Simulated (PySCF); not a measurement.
## ²⁹Si chemical shifts

Theoretical values (PySCF 2.14.0 with density-fitted response routines): shieldings: GIAO PBE0/pcSseg-1, geometry from GFN2-xTB. Rapidly exchanging positions averaged, isolated molecule, one conformer, non-relativistic.

Shieldings were converted by a linear fit to measured shifts: ²⁹Si: δ = 279.94 − 0.822σ (rms 8.9 ppm, 72 shifts, 25.8 ppm with the 6 outliers that the fit left out vs TMS, solution or neat liquid). A few per cent of atoms miss by over 2 rms, more outside the fitted compound classes.

Task: Give the ²⁹Si shifts of `[SiH3]/C=C(/Cl)[SiH2]C[SiH3]`, `C=N[SiH2][Si@@H](OC)O[SiH3]`, `C[C@@H](C#N)C[SiH2][SiH2][SiH2]F`, `C#Cc1cccc2c1C=C(F)[SiH2]2`, `C=C(C)[SiH2][Si@H]([SiH3])Cl`, `C[Si@H]([SiH2]O[SiH3])S[SiH2][SiH3]`, `[SiH3]C[C@@H]1C[Si@@H](Cl)[SiH2]1`, `CN(C)[Si@H](O[SiH3])C(F)(F)F`, `C=C(C)[Si@@H](Cl)[C@H](C)OC`.

Result: 
```csv
compound,environment,δ (ppm)
[SiH3:1]/[CH:2]=[C:3](/[Cl:4])[SiH2:5][CH2:6][SiH3:7],"Si5: silicon bonded to 2 C, 2 H",-43.7
[SiH3:1]/[CH:2]=[C:3](/[Cl:4])[SiH2:5][CH2:6][SiH3:7],"Si7: silicon bonded to C, 3 H",-68.3
[SiH3:1]/[CH:2]=[C:3](/[Cl:4])[SiH2:5][CH2:6][SiH3:7],"Si1: silicon bonded to C, 3 H",-76.4
[CH2:1]=[N:2][SiH2:3][Si@@H:4]([O:5][CH3:6])[O:7][SiH3:8],"Si4: silicon bonded to 2 O, Si, H",-25.4
[CH2:1]=[N:2][SiH2:3][Si@@H:4]([O:5][CH3:6])[O:7][SiH3:8],"Si8: silicon bonded to O, 3 H",-43.4
[CH2:1]=[N:2][SiH2:3][Si@@H:4]([O:5][CH3:6])[O:7][SiH3:8],"Si3: silicon bonded to N, Si, 2 H",-58.8
[CH3:1][C@@H:2]([C:3]#[N:4])[CH2:5][SiH2:6][SiH2:7][SiH2:8][F:9],"Si8: silicon bonded to F, Si, 2 H",4.6
[CH3:1][C@@H:2]([C:3]#[N:4])[CH2:5][SiH2:6][SiH2:7][SiH2:8][F:9],"Si6: silicon bonded to C, Si, 2 H",-66.5
[CH3:1][C@@H:2]([C:3]#[N:4])[CH2:5][SiH2:6][SiH2:7][SiH2:8][F:9],"Si7: silicon bonded to 2 Si, 2 H",-112.1
C#Cc1cccc2c1C=C(F)[SiH2]2,"silicon bonded to 2 C, 2 H, in a 5-membered ring",-54.7
[CH2:1]=[C:2]([CH3:3])[SiH2:4][Si@H:5]([SiH3:6])[Cl:7],"Si5: silicon bonded to Cl, 2 Si, H",-27.6
[CH2:1]=[C:2]([CH3:3])[SiH2:4][Si@H:5]([SiH3:6])[Cl:7],"Si4: silicon bonded to C, Si, 2 H",-61.0
[CH2:1]=[C:2]([CH3:3])[SiH2:4][Si@H:5]([SiH3:6])[Cl:7],"Si6: silicon bonded to Si, 3 H",-95.3
[CH3:1][Si@H:2]([SiH2:3][O:4][SiH3:5])[S:6][SiH2:7][SiH3:8],"Si2: silicon bonded to C, S, Si, H",-28.0
[CH3:1][Si@H:2]([SiH2:3][O:4][SiH3:5])[S:6][SiH2:7][SiH3:8],"Si3: silicon bonded to O, Si, 2 H",-31.1
[CH3:1][Si@H:2]([SiH2:3][O:4][SiH3:5])[S:6][SiH2:7][SiH3:8],"Si5: silicon bonded to O, 3 H",-39.9
[CH3:1][Si@H:2]([SiH2:3][O:4][SiH3:5])[S:6][SiH2:7][SiH3:8],"Si7: silicon bonded to S, Si, 2 H",-52.3
[CH3:1][Si@H:2]([SiH2:3][O:4][SiH3:5])[S:6][SiH2:7][SiH3:8],"Si8: silicon bonded to Si, 3 H",-101.3
[SiH3:1][CH2:2][C@@H:3]1[CH2:4][Si@@H:5]([Cl:6])[SiH2:7]1,"Si5: silicon bonded to C, Cl, Si, H, in a 4-membered ring",0.7
[SiH3:1][CH2:2][C@@H:3]1[CH2:4][Si@@H:5]([Cl:6])[SiH2:7]1,"Si7: silicon bonded to C, Si, 2 H, in a 4-membered ring",-36.6
[SiH3:1][CH2:2][C@@H:3]1[CH2:4][Si@@H:5]([Cl:6])[SiH2:7]1,"Si1: silicon bonded to C, 3 H",-68.1
[CH3:1][N:2]([CH3:3])[Si@H:4]([O:5][SiH3:6])[C:7]([F:8])([F:9])[F:10],"Si6: silicon bonded to O, 3 H",-39.4
[CH3:1][N:2]([CH3:3])[Si@H:4]([O:5][SiH3:6])[C:7]([F:8])([F:9])[F:10],"Si4: silicon bonded to C, N, O, H",-47.4
C=C(C)[Si@@H](Cl)[C@H](C)OC,"silicon bonded to 2 C, Cl, H",-14.7
```

Timing: 9 timed runs behind this (PBE0/pcSseg-1 NMR shielding; inputs of 18 to 22 atoms) took 36 s to 4.4 min of wall time each (median 64 s), on one thread of various Arm Neoverse and Intel Xeon processors. The hosts were shared, so the times are rough.
